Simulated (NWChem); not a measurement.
```csv
,SMILES,formula,geometry optimised at
A,[CH3][AlH][S]C,C2H7AlS,B3LYP/6-31G* (spherical d)
B,[O]([Zn][OH])C,CH4O2Zn,PBE-D3(BJ)/def2-SVP
C,C[NH][In]([Cl])[Cl],CH4Cl2InN,PBE0/def2-SVP
D,[F][Bi]([Br])[Br],BiBr2F,PBE-D3(BJ)/def2-SVP
```

Task: Rank by dipole moment, lowest first, as NWChem gives it at LC-BLYP (range parameter 0.33 per bohr)/def2-SVP; def2 core potentials past Kr. Flexible species stand in one conformer each, which need not be the lowest.

Result: A (0.95 D), B (1.90 D), C (3.00 D), D (4.10 D)
